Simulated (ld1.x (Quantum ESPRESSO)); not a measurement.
**LDA (PZ) ultrasoft dataset for cerium, fully relativistic all-electron reference.**

Input for ld1.x (Quantum ESPRESSO) 7.5:

```
&input
   title='Ce', zed=58., rel=2, dft='PZ', iswitch=3,
   config='[Xe] 4f1 5d1 6s2 6p0', rel_dist='average',
   nld=7, rlderiv=4.85, eminld=-2.0, emaxld=5.0, deld=0.02
 /
 &inputp
   pseudotype=3, tm=.true., lloc=-2, rcloc=3.25,
   nlcc=.false.,
   which_augfun='PSQ', rmatch_augfun=1.40,
   file_pseudopw='Ce.UPF', file_wfcaegen='ae.wfc', file_wfcncgen='nc.wfc', file_beta='beta', file_chi='chi', file_wfcusgen='us.wfc'
 /
8
6S  1  0   2.00   0.00  3.20  4.45  0.0
6S  1  0   0.00   3.40  3.20  4.45  0.0
6P  2  1   0.00   0.00  3.50  4.00  0.0
6P  2  1   0.00   0.45  3.50  4.00  0.0
5D  3  2   1.00   0.00  3.15  3.65  0.0
5D  3  2   0.00   1.30  3.15  3.65  0.0
4F  4  3   1.00   0.00  1.35  1.80  0.0
4F  4  3   0.00   0.75  1.35  1.80  0.0
 &test
   configts(1)='4f1 5d1 6s2 6p0'
 /
```

Command:

```bash
ld1.x < Ce.in > Ce.out
```

Output (shortened: banner, matrices, multipoles, cross overlaps and the repeated all-electron block are left out):

```
[... start of the log left out ...]
      Wfc-us  5D rcutus= 3.631  Estimated cut-off energy=     8.83 Ry
      Wfc-us  5D rcutus= 3.631  Estimated cut-off energy=     8.81 Ry
      Wfc-us  5D rcutus= 3.631  Estimated cut-off energy=     8.00 Ry
      Wfc-us  5D rcutus= 3.631  Estimated cut-off energy=     7.94 Ry
      Wfc-us  4F rcutus= 1.803  Estimated cut-off energy=    49.06 Ry
      Wfc-us  4F rcutus= 1.803  Estimated cut-off energy=    49.02 Ry
      Wfc-us  4F rcutus= 1.803  Estimated cut-off energy=    81.42 Ry
      Wfc-us  4F rcutus= 1.803  Estimated cut-off energy=    81.05 Ry

     Q pseudized with Bessel functions
     Expected ecutrho=     302.6048 due to l1=  2   l2=  3

       Warning: n=1, l=0 expected 0 nodes, found 1
       Setting wfc to zero for this iteration
       (This warning will only be printed once per wavefunction)

       Zero norm: self consistency problem; state:  5 (l=  0, j=0.5)

     ------------------- End of pseudopotential generation -------------------

     Computing logarithmic derivative in   4.87113

       Warning: n=4, l=3 expected 0 nodes, found 1
       Setting wfc to zero for this iteration
       (This warning will only be printed once per wavefunction)

       Zero norm: self consistency problem; state:  1 (l=  3, j=2.5)
       Zero norm: self consistency problem; state:  2 (l=  3, j=3.5)
       Zero norm: self consistency problem; state:  5 (l=  0, j=0.5)

 %%%%%%%%%%%%%%%%%%%%%%%%%%%%%%%%%%%%%%%%%%%%%%%%%%%%%%%%%%%%%%%%%%%%%%%%%%%%%%
     Error in routine chargeps (1):
     negative rho
 %%%%%%%%%%%%%%%%%%%%%%%%%%%%%%%%%%%%%%%%%%%%%%%%%%%%%%%%%%%%%%%%%%%%%%%%%%%%%%

     stopping ...
```

The run stopped because the pseudo-density turned negative during the self-consistent test, most likely because a state had been found with a wrong node count and its wave set to zero before.

The run took about 1.4 s on one core of a shared server CPU.
